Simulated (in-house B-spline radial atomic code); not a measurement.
Whole-atom quantities along the 6-electron series, configuration [He] 2s2 2p2. Breit and QED terms are first order and not part of the total energy; the density at the nucleus is averaged over the nuclear charge. Computed with a radial B-spline atomic code at the basis-set limit: Dirac-Hartree-Fock, average of the configuration, finite nuclei.

| ion | Z | E/Z² (Eh) | Σ<r²> (bohr²) | n(0)/Z³ (bohr⁻³) | Lamb diamagnetic shielding (ppm) | repulsion over attraction | Breit energy (eV) | self-energy (eV) | vacuum polarisation (eV) | Dirac less non-relativistic energy (Eh) |
| --- | --- | --- | --- | --- | --- | --- | --- | --- | --- | --- |
| Os70+ | 76 | -1.585 | 0.023082 | 3.3787 | 4751.41 | 0.013402 | 259.59 | 395.58 | -75.675 | -736.81 |
| Ir71+ | 77 | -1.5897 | 0.022346 | 3.52 | 4841.99 | 0.013204 | 270.99 | 415.66 | -80.722 | -780.78 |
| Pt72+ | 78 | -1.5945 | 0.021639 | 3.6607 | 4934.06 | 0.013011 | 282.76 | 436.59 | -86.066 | -826.86 |
| Au73+ | 79 | -1.5993 | 0.02096 | 3.8125 | 5027.76 | 0.012821 | 294.91 | 458.4 | -91.74 | -875.18 |
| Hg74+ | 80 | -1.6042 | 0.020306 | 3.9675 | 5123.1 | 0.012636 | 307.46 | 481.15 | -97.752 | -925.79 |
| Tl75+ | 81 | -1.6093 | 0.019678 | 4.1358 | 5220.21 | 0.012454 | 320.42 | 504.86 | -104.14 | -978.84 |
| Pb76+ | 82 | -1.6144 | 0.019072 | 4.3087 | 5319.11 | 0.012276 | 333.79 | 529.57 | -110.91 | -1034.39 |
| Bi77+ | 83 | -1.6196 | 0.018489 | 4.4929 | 5419.91 | 0.012102 | 347.59 | 555.33 | -118.09 | -1092.56 |
| Po78+ | 84 | ? | ? | ? | ? | ? | ? | ? | ? | ? |
| At79+ | 85 | -1.6304 | 0.017386 | 4.9013 | 5627.59 | 0.011764 | 376.55 | 610.14 | -133.83 | -1217.23 |
| Rn80+ | 86 | -1.6359 | 0.016864 | 5.0605 | 5734.12 | 0.0116 | 391.69 | 639.27 | -142.3 | -1283.61 |
| Fr81+ | 87 | ? | ? | ? | ? | ? | ? | ? | ? | ? |
| Ra82+ | 88 | -1.6474 | 0.015873 | 5.5293 | 5954.9 | 0.01128 | 423.49 | 701.3 | -161.09 | -1426.32 |
| Ac83+ | 89 | -1.6534 | 0.015403 | 5.8195 | 6069.24 | 0.011123 | 440.18 | 734.32 | -171.46 | -1502.84 |
| Th84+ | 90 | -1.6594 | 0.01495 | 6.0348 | 6185.33 | 0.010971 | 457.33 | 768.76 | -182.25 | -1582.29 |
| Pa85+ | 91 | -1.6656 | 0.01451 | 6.3803 | 6305.17 | 0.010819 | 475.11 | 804.7 | -194.02 | -1666.08 |
| U86+ | 92 | ? | ? | ? | ? | ? | ? | ? | ? | ? |
| Np87+ | 93 | -1.6784 | 0.013676 | 7 | 6552.29 | 0.010525 | 512.28 | 881.4 | -219.47 | -1844.4 |
| Pu88+ | 94 | -1.685 | 0.013279 | 7.2412 | 6679.42 | 0.010383 | 531.68 | 922.37 | -233.12 | -1938.97 |
| Am89+ | 95 | -1.6918 | 0.012895 | 7.6016 | 6810.78 | 0.010241 | 551.77 | 965.15 | -247.95 | -2038.5 |
| Cm90+ | 96 | -1.6988 | 0.012522 | 8.0698 | 6946.48 | 0.010101 | 572.57 | 1009.8 | -264.03 | -2143.11 |
| Bk91+ | 97 | -1.7059 | 0.012161 | 8.4926 | 7085.03 | 0.009963 | 593.98 | 1056.39 | -280.91 | -2251.9 |
| Cf92+ | 98 | -1.7132 | 0.011812 | 8.9147 | 7227.04 | 0.0098276 | 616.06 | 1104.97 | -298.79 | -2365.38 |
| Es93+ | 99 | -1.7207 | 0.011473 | 9.3853 | 7373.25 | 0.0096937 | 638.86 | 1155.65 | -317.92 | -2484.1 |
| Fm94+ | 100 | -1.7284 | 0.011144 | 9.8544 | 7523.26 | 0.009562 | 662.36 | 1208.56 | -338.19 | -2607.9 |
| Md95+ | 101 | -1.7363 | 0.010826 | 10.386 | 7678.01 | 0.0094315 | 686.66 | 1263.86 | -359.92 | -2737.49 |

(1) Fill in the row of Po78+.

(2) Fill in the row of Fr81+.

(3) Fill in the row of U86+.

(4) With what power of Z does the column «Dirac less non-relativistic energy (Eh)» change over this range?

Results:

(1) E/Z² (Eh): -1.6249; Σ<r²> (bohr²): 0.017928; n(0)/Z³ (bohr⁻³): 4.6787; Lamb diamagnetic shielding (ppm): 5522.62; repulsion over attraction: 0.011931; Breit energy (eV): 361.84; self-energy (eV): 582.18; vacuum polarisation (eV): -125.7; Dirac less non-relativistic energy (Eh): -1153.41.

(2) E/Z² (Eh): -1.6416; Σ<r²> (bohr²): 0.01636; n(0)/Z³ (bohr⁻³): 5.2935; Lamb diamagnetic shielding (ppm): 5843.38; repulsion over attraction: 0.011438; Breit energy (eV): 407.34; self-energy (eV): 669.63; vacuum polarisation (eV): -151.43; Dirac less non-relativistic energy (Eh): -1353.39.

(3) E/Z² (Eh): -1.6719; Σ<r²> (bohr²): 0.014087; n(0)/Z³ (bohr⁻³): 6.5932; Lamb diamagnetic shielding (ppm): 6426.4; repulsion over attraction: 0.010672; Breit energy (eV): 493.34; self-energy (eV): 842.21; vacuum polarisation (eV): -206.1; Dirac less non-relativistic energy (Eh): -1752.69.

(4) A fit of the logarithm of its size against log Z from Z = 76 to 101 has slope 4.61. An unscreened hydrogenic electron would give 4 at low Z; screening and relativity both raise the apparent power.

Timing: 52 timed runs behind this needed 0.02 to 0.51 s of wall time each (median 0.14 s), on one thread (processor not recorded).
